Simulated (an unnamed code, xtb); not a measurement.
Species: WF, net charge 0, quartet state. The spin state was set by rule; other spins were not relaxed. SMILES: [F][W]

Atoms: W1, F2. Bonds: W1-F2.

Optimised bond lengths (Å) and angles (degrees) at several levels: GFN-FF with xtb; HF/def2-TZVP with the unnamed code; SVWN5/def2-TZVP with the unnamed code. HF and SVWN5 are unrestricted. The HF solution is strongly spin-contaminated (⟨S²⟩ = 4.42, against 3.78 for SVWN5) and its density breaks the molecule's axial symmetry.

```tsv
coordinate	GFN-FF	HF/def2-TZVP	SVWN5/def2-TZVP
W1-F2	1.845	1.869	1.797
```
